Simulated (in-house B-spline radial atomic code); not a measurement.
Removing one electron from neutral nobelium

Closed shell [Rn] 5f14 7s2. Computed with a B-spline radial code for spherical atoms: Koopmans values of Dirac-Hartree-Fock plus a diagonal self-energy, in second order or with its direct term screened (direct RPA, with the hole-particle interaction, or full time-dependent Hartree-Fock), linearised in energy; no-pair Dirac-Coulomb Hamiltonian, finite nucleus. Shifts add to the Koopmans value (the ΔSCF shift is orbital relaxation alone); the final value takes TDHF screening with Breit and QED.

Command:
```bash
python run_mb.py task.json out
```
Settings (nuclear radius in fm, box in bohr, cutoff in hartree):
```
basis_form          2
Z                   102
core_configuration  [Rn] 5f14 7s2
rms_radius          5.89892
mass_number         259
speed_of_light      137.036
box_radius          30.116
lmax                7
intervals           65
virtual_cutoff      41616.0
```

Run time, properties included: 90 s on 1 thread of Arm Neoverse V2, on a shared host.

Energies in eV:

```json
{"subshell": "7s1/2", "Koopmans": "5.696", "ΔSCF shift": "-0.211", "second order": "?", "direct RPA": "?", "hole-particle": "?", "TDHF": "?", "Breit + QED": "?", "final": "?"}
```

(1) What does the self-energy do to 7s1/2?

Answers

(1) It shifts the removal energy by 1.233 eV in second order, 0.603 with direct RPA, 0.557 with the hole-particle term and 0.674 with TDHF screening (quasi-particle weight 0.895); Breit and QED add -0.018 eV. The final value is 6.353 eV, against 6.626 eV (NIST, measured).
